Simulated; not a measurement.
Basis sets compared for trans-Pt(CN)2(AsH3)2 (C₂H₆As₂N₂Pt). Total charge 0; singlet. Geometry r2SCAN-D4/def2-SVP. The program on 4 threads of Arm Neoverse V1 on a shared host; times are rough, and most runs start from earlier orbitals.

```csv
atom,x (Å),y (Å),z (Å)
Pt1,0.003,0.003,0.008
C2,0.707,0.649,1.771
N3,1.118,1.027,2.800
As4,-2.105,-0.495,1.021
H5,-2.879,-1.661,0.473
H6,-3.146,0.589,0.932
H7,-2.127,-0.779,2.497
C8,-0.701,-0.643,-1.755
N9,-1.113,-1.020,-2.785
As10,2.106,0.495,-1.021
H11,2.089,0.922,-2.462
H12,3.084,-0.646,-1.085
H13,2.963,1.560,-0.395
```

In the def2 sets Pt takes a core potential; there is no spin–orbit coupling.

Binding counts from free atoms (Pt triplet, C triplet, N quartet, As quartet, H doublet) in the same basis, without a counterpoise term.

```tsv
level	functions	energy (Eh)	HOMO (eV)	LUMO (eV)	binding per atom (eV)	wall time
PBE-D4/def2-SVP	182	-4778.9076	-6.22	-2.55	3.75	3.1 s
PBE0-D4/def2-SVP	182	-4778.9845	-7.57	-1.67	3.61	5 s
```

**Question.** Estimate the rows for PBE-D4/def2-TZVP, PBE0-D4/def2-TZVP (with forces).

**Answer.** 
```tsv
level	functions	energy (Eh)	HOMO (eV)	LUMO (eV)	binding per atom (eV)	wall time
PBE-D4/def2-TZVP	296	-4779.6981	-6.41	-2.73	3.77	5.5 s
PBE0-D4/def2-TZVP (with forces)	296	-4779.7716	-7.70	-1.83	3.63	16 s
```
